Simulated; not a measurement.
At I, configuration [Hg] 6p5.

Calculated with a radial shooting solver on a logarithmic mesh with Libxc functionals: scalar-relativistic Kohn-Sham, PBE, spin-unpolarised, spherical densities, finite nucleus; Fermi nuclear charge, rms radius 5.5391 fm.

Energy parts (eV):
| part | energy |
|---|---|
| total | -622050.58 |
| kinetic | 710142.86 |
| electron-nucleus | -1558238.02 |
| Hartree | 237229.19 |
| exchange-correlation | -11184.60 |

Orbitals (lengths in bohr, moments of r in powers of bohr):
orbital  occ.  eigenvalue (eV)      <r>       <r^4>
1s          2        -95857.13  0.01529   2.954e-07
2s          2        -17379.71  0.06431  0.00004198
2p          6        -14787.95  0.05883  0.00003569
3s          2        -4240.616   0.1659    0.001496
3p          6        -3504.889   0.1685    0.001698
3d         10        -2787.091   0.1528    0.001304
4s          2        -998.7281   0.3633     0.03184
4p          6        -757.6620   0.3884     0.04308
4d         10        -488.7240   0.4064     0.05654
4f         14        -194.5181   0.4177     0.08088
5s          2        -186.3420   0.7888      0.6897
5p          6        -116.8424   0.8950       1.187
5d         10         -39.6328    1.123       3.400
6s          2         -19.3481    1.954       28.19
6p          5          -6.6690    2.635       107.3

The highest occupied level is 6p at -6.669 eV. Summed over all electrons, <r^2> = 76.53 bohr^2, which gives a Langevin (diamagnetic) susceptibility term of -60.6 x 10^-6 cm^3/mol.

Timing: the run behind this took 0.21 s (wall time) on one thread (processor not recorded).
